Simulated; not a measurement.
One elementary step

Start structure (C$_{2}$H$_{11}$AlOSi, singlet), relaxed at PBE0-D4/def2-TZVP:

Al1  (-0.112, 0.285, 1.030)
O2  (1.162, 1.046, 1.880)
C3  (-1.673, 1.316, 0.456)
C4  (-0.023, -1.664, 0.984)
H5  (0.906, 0.648, -0.944)
Si6  (1.103, -0.289, -2.095)
H7  (1.187, 1.989, 2.031)
H8  (-2.165, 0.856, -0.406)
H9  (-1.423, 2.346, 0.188)
H10  (-2.420, 1.366, 1.256)
H11  (-0.535, -2.074, 1.862)
H12  (-0.513, -2.099, 0.109)
H13  (1.007, -2.028, 1.020)
H14  (1.622, 0.520, -3.224)
H15  (2.079, -1.330, -1.701)
H16  (-0.205, -0.889, -2.446)
(Å)

The step: C₂H₇AlO ([CH3][Al]([CH3])[OH]) + SiH₄ → C₂H₉AlSi ([CH3][Al]([CH3])[SiH3]) + H₂O (still joined by a long Al–O bond); bonds formed: Al1–Si6, O2–H5; bonds broken: H5–Si6; bonds weakened to dative contacts: Al1–O2. Program: an electronic-structure code. Basis: def2-TZVPP and def2-QZVPP. Cores are frozen in the correlated methods. Extrapolation: Hartree–Fock as exp(−7.88 √X), correlation as X^−2.97. Energies below are by CCSD(T) at an estimated basis limit (MP2 extrapolated from triple and quadruple zeta, plus CCSD(T) − MP2 in triple zeta).

Q: What are the electronic barrier and the energy of the step, from the start structure to the end structure? (To be estimated.)

A: By the calculation: Barrier 36.78 kcal/mol; step energy 17.18 kcal/mol (uphill); reverse barrier, their difference, 19.60 kcal/mol. Barrier and step energy count from the start structure, the reverse barrier from the end structure.

The saddle point: One imaginary mode of 1189i cm⁻¹.
```tsv
pair	start (Å)	saddle (Å)	end (Å)
Al1–Si6	3.40	2.69	2.49
O2–H5	2.86	1.23	0.97
Al1–O2	1.71	1.87	2.05
H5–Si6	1.50	1.91	2.85
```

Zero-point energy (harmonic, PBE0-D4): ZPE is 73.47 kcal/mol at the start and 72.30 kcal/mol at the saddle, so the barrier goes from 36.78 to 35.60 kcal/mol.

No T1 diagnostic of these runs exceeds 0.012.

Labels in which every atom is bracketed show which atoms are joined, not bond orders.

For scale, one of the runs: CCSD(T)/def2-TZVPP, 331 basis functions, launched by `dft run in.yaml --threads 8 --pin off --events-out ev --progress --plain --max-ram 19148MiB`. The run took 3.9 min on 8 CPU threads of an Arm Neoverse V2 (shared host), with 14 GiB of host memory at its peak.
